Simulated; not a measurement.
CH5FGeO, SMILES `[CH3][GeH]([OH])[F]`. Total charge 0; spin multiplicity 1.

```xyz
9

C    -1.291    0.026   -0.310
Ge    0.624    0.118   -0.162
O     1.078   -0.833    1.255
F     1.071    1.770    0.176
H    -1.734    0.336    0.637
H    -1.602   -0.996   -0.530
H    -1.640    0.686   -1.104
H     1.472   -0.265   -1.386
H     2.023   -0.842    1.424
```

Q: List the harmonic frequencies (cm⁻¹, unscaled) at PBE0-D4/def2-TZVP. (Estimate.)

A: Computed: 90, 178, 201, 226, 277, 630, 663, 689, 721, 740, 823, 849, 925, 1271, 1448, 1449, 2153, 3071, 3166, 3170, 3900.

Q: Is this a minimum?

A: Yes, all 21 modes are real.

Q: Give the ideal-gas thermochemistry at 298.15 K and 1 bar (rigid rotor, harmonic oscillator; point group C1, symmetry number 1).

A: Zero-point energy 159.4 kJ/mol; H(298) − E = 178.9 kJ/mol; entropy 333.8 J/(mol·K), of which translation 169.0, rotation 107.2, vibration 57.6; G(298) − E = 79.4 kJ/mol. Modes under 100 cm⁻¹ are hindered rotations or soft bends, so the harmonic entropy is rough.

Wall times of runs on this molecule (9 atoms): PBE0-D4/def2-TZVP relaxation, 28 s; PBE0-D4/def2-TZVP vibrational analysis, 86 s. They ran on 4 threads of Arm Neoverse V1. The hosts were shared, and the program was a development build.
